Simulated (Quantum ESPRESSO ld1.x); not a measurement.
Q: Fr60+, 27 electrons, occupied as [Ar] 3d9 (the NIST ground configuration). All-electron calculation, non-relativistic Kohn-Sham, LDA (Slater exchange, VWN5 correlation), spin-unpolarised, spherical densities, point nucleus; relativity is left out, which matters for an element this heavy. Program: ld1.x of Quantum ESPRESSO 7.5. Some entries of the table are withheld. Estimate them.

orbital,occ.,eigenvalue (hartree),<1/r> (bohr^-1),<r^2> (bohr^2)
1s,2,(1),86.41,0.0004042
2s,2,(2),20.51,0.006191
2p,6,-676.3786,20.54,0.004548
3s,2,-261.4914,(3),(4)
3p,6,-253.0334,(5),0.03235
3d,9,-237.7756,8.161,(6)

A: 
(1) 1s eigenvalue (hartree): -3419.7035
(2) 2s eigenvalue (hartree): -694.8933
(3) 3s <1/r> (bohr^-1): 8.284
(4) 3s <r^2> (bohr^2): 0.03561
(5) 3p <1/r> (bohr^-1): 8.243
(6) 3d <r^2> (bohr^2): 0.02428

Cost: the run behind this took 0.71 s of wall time on one thread (processor not recorded).
